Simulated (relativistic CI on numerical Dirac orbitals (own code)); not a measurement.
Radial parameters of Fm XCVI

Computed by Dirac-Coulomb-Breit CI, separate exchange-only KLI orbitals for each configuration, model QED (radiative potential, 1s self-energy scaled to tabulated hydrogen-like ionisation energies), unscaled Slater integrals (own radial code, finite nucleus).

Slater integrals F^k, G^k are unscaled and averaged over j, outside the closed core 1s2; ζ comes from projecting the Hamiltonian with its Breit term on Σ l·s of the shell.

- 2s2 2p: ζ(2p) = 3.3488e+07 cm⁻¹; <r>(2p) = 0.04511, <r^2>(2p) = 0.00253 (bohr units).
- 2s 2p2: F^2(2p,2p) = 2.0114e+06, G^1(2s,2p) = 2.2623e+06, ζ(2p) = 3.3469e+07 cm⁻¹; <r>(2s) = 0.04797, <r^2>(2s) = 0.002793, <r>(2p) = 0.04512, <r^2>(2p) = 0.002531 (bohr units).
- 2p3: F^2(2p,2p) = 2.01e+06, ζ(2p) = 3.3451e+07 cm⁻¹; <r>(2p) = 0.04515, <r^2>(2p) = 0.002535 (bohr units).

Averages of the first 10 configurations, taken without configuration mixing, which lowers the lowest level and can move excited configurations by several eV; other configurations of the list can lie among them:

| Configuration | Parity | States | Average energy above the lowest level (eV) |
| --- | --- | --- | --- |
| 2s2 2p | odd | 6 | 4153.7 |
| 2s 2p2 | even | 30 | 8720.5 |
| 2p3 | odd | 20 | 13383.3 |
| 2s2 3s | even | 2 | 22457.3 |
| 2s2 3p | odd | 6 | 23829.1 |
| 2s2 3d | even | 10 | 24771.9 |
| 2p2 3s | even | 30 | 31605.6 |
| 2p2 3p | odd | 90 | 32954.3 |
| 2p2 3d | even | 150 | 33899.4 |
| 2s 2p 3s | odd | 24 | 26983.3 |

Cost: the calculation behind this took 1.2 s of wall time on one thread (processor not recorded).
